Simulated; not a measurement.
Initial-state core-level shifts of neutral nobelium when its valence configuration changes from [Rn] 5f14 7s2. Method: scalar-relativistic Kohn-Sham, PBEsol, spin-polarised, spherical densities, point nucleus; open shells are filled with parallel spins first (spin-orbit coupling, left out, can overturn this in heavy ions); computed with a radial shooting solver on a logarithmic mesh with Libxc functionals. Shifts are changes of the shell-averaged eigenvalues in eV (positive: less bound).

| valence | 2s | 3p | 3d | 4f |
|---|---|---|---|---|
| 5f14 7s1 7p1 | -1.863 | -1.851 | -1.852 | -1.854 |
| 5f13 6d1 7s2 | -6.206 | -6.509 | -6.497 | -6.497 |
| 5f14 6d1 7s1 | -0.128 | -0.129 | -0.127 | -0.128 |
| 5f13 6d1 7p2 | -9.493 | -9.785 | -9.773 | -9.780 |
| 5f12 6d2 7s2 | -12.172 | -12.854 | -12.827 | -12.804 |
| 5f12 7s2 7p2 | -18.255 | -18.880 | -18.866 | -18.825 |
| 5f12 7s1 7p3 | -19.633 | -20.255 | -20.241 | -20.203 |
| 5f13 6d2 7s1 | -5.497 | -5.810 | -5.794 | -5.799 |
| 5f11 7s2 7p3 | -28.118 | -29.141 | -29.120 | -29.000 |

Run times: 10 timed runs behind this took 0.51 to 0.61 s of wall time each (median 0.55 s), on one thread (processor not recorded).
